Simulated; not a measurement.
Values are calculated unless marked as measured or tabulated.
Species: La II. Configuration: [Kr] 4d10 5s1.5 5p6 5d2 6p0.5 (fractional occupations, a model configuration).

Level of theory: scalar-relativistic Kohn-Sham, B86b exchange with PBE correlation, spin-polarised, spherical densities, finite nucleus; open shells are filled with parallel spins first (spin-orbit coupling, left out, can overturn this in heavy ions); Fermi nuclear charge, rms radius 4.855 fm (a radial shooting solver on a logarithmic mesh with Libxc functionals).

Energy parts (eV):
total: -231102.42
kinetic: 244432.32
electron-nucleus: -558850.13
Hartree: 88860.56
exchange-correlation: -5545.17

Orbitals (lengths in bohr, moments of r in powers of bohr):
| orbital | occ. | eigenvalue (eV) | <r^2> | <1/r> |
|---|---|---|---|---|
| 1s up | 1 | -38759.85 | 0.0008537 | 62.01 |
| 1s down | 1 | -38759.81 | 0.0008537 | 62.01 |
| 2s up | 1 | -6176.304 | 0.01362 | 14.28 |
| 2s down | 1 | -6176.211 | 0.01362 | 14.28 |
| 2p up | 3 | -5536.510 | 0.01084 | 13.55 |
| 2p down | 3 | -5536.431 | 0.01084 | 13.55 |
| 3s up | 1 | -1326.766 | 0.09290 | 5.171 |
| 3s down | 1 | -1326.696 | 0.09290 | 5.171 |
| 3p up | 3 | -1122.430 | 0.09294 | 4.901 |
| 3p down | 3 | -1122.354 | 0.09294 | 4.901 |
| 3d up | 5 | -828.7915 | 0.07970 | 4.647 |
| 3d down | 5 | -828.6993 | 0.07970 | 4.647 |
| 4s up | 1 | -273.7145 | 0.4824 | 2.151 |
| 4s down | 1 | -273.5316 | 0.4824 | 2.150 |
| 4p up | 3 | -207.2465 | 0.5455 | 1.984 |
| 4p down | 3 | -207.0671 | 0.5452 | 1.984 |
| 4d up | 5 | -111.0392 | 0.6821 | 1.725 |
| 4d down | 5 | -110.8241 | 0.6803 | 1.726 |
| 5s up | 1 | -45.8874 | 2.713 | 0.8503 |
| 5s down | 0.5 | -44.7280 | 2.683 | 0.8566 |
| 5p up | 3 | -29.3163 | 3.638 | 0.7277 |
| 5p down | 3 | -27.9577 | 3.598 | 0.7336 |
| 5d up | 2 | -9.3859 | 8.439 | 0.4811 |
| 6s up | 0 | -8.8382 | 17.71 | 0.3193 |
| 5d down | 0 | -7.8455 | 8.490 | 0.4811 |
| 6p up | 0.5 | -5.7514 | 27.88 | 0.2524 |
| 6d up | 0 | -2.5643 | 72.59 | 0.1590 |

The highest occupied level is 6p up at -5.751 eV. The configuration is held as typed, so some empty levels lie below it. The electron density at the nucleus is 3.648e+05 e/bohr^3 (large components only). The spin density at the nucleus is 77.19 e/bohr^3 (1s 0.27, 2s -0.10, 3s -0.01, 4s 0.41, 5s 76.62). Summed over all electrons, <r^2> = 69.26 bohr^2, which gives a Langevin (diamagnetic) susceptibility term of -54.9 x 10^-6 cm^3/mol. The density falls to 0.001 e/bohr^3 at r = 4.66 bohr. Spin moment in Bohr magnetons: 3.

Run time: the run behind this needed 0.34 s of wall time on one thread (processor not recorded).
